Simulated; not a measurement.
Reactions of `N#C[SiH2]P`.

Calculated with an electronic-structure code (gas phase, PBE0-D4/def2-TZVP geometries, no zero-point term in ΔE). CCSD(T)/CBS is the MP2 limit (def2-TZVPP, def2-QZVPP) plus CCSD(T) − MP2 in def2-TZVPP, frozen cores. This one scheme is used for every species. Functionals use def2-TZVPP. def2 core potentials past Kr. For Ge, Sb, Se outer-core shells are correlated without core-valence functions, which leaves a few kJ/mol of doubt a bond. Scalar relativity is left out up to krypton. One conformer a species, not always the lowest.

```csv
reaction,r2SCAN-D4 (eV)
`N#C[SiH2]P` + `CCN[SiH3]` → `CCN([SiH3])P` + `N#C[SiH3]`,0.41
`N#C[SiH2]P` + `OCS` → `OCSP` + `N#C[SiH3]`,0.01
`N#C[SiH2]P` + `[F][GeH]([F])[Cl]` → `N#[C][Ge]([F])([F])[Cl]` + `[SiH3]P`,0.51
`N#C[SiH2]P` + fluoromethane → `N#C[SiH2]CF` + PH₃,0.44
`N#C[SiH2]P` + H₂ → PH₃ + `N#C[SiH3]`,0.07
`N#C[SiH2]P` + `[OH][SbH2]` → `P[O][SbH2]` + `N#C[SiH3]`,0.39
`N#C[SiH2]P` + `OC(F)[SiH3]` → `N#COC(F)[SiH3]` + `[SiH3]P`,1.27
`N#C[SiH2]P` + HCl → `N#C[SiH2]Cl` + PH₃,-0.68
`N#C[SiH2]P` + H–F → `F[SiH2]P` + `C#N`,-0.93
`N#C[SiH2]P` + H₂Se → `P[SiH2][SeH]` + `C#N`,-0.24
```

(1) Give the CCSD(T)/CBS values in the same order. (An estimate is asked.)

Largest T1 diagnostic: 0.015, for `P[O][SbH2]`.

## Answers

(1) Computed: 0.32, 0.03, 0.50, 0.44, 0.01, 0.32, 1.43, -0.69, -0.89, -0.27 eV.

Wall-clock times of runs on species here: PBE0-D4/def2-TZVP vibrational analysis (22 runs), 0.15 s to 5 min each. They ran on 2 to 4 threads of various AMD EPYC, Arm Neoverse and Intel Xeon processors (where recorded). Some shared hosts; development build.
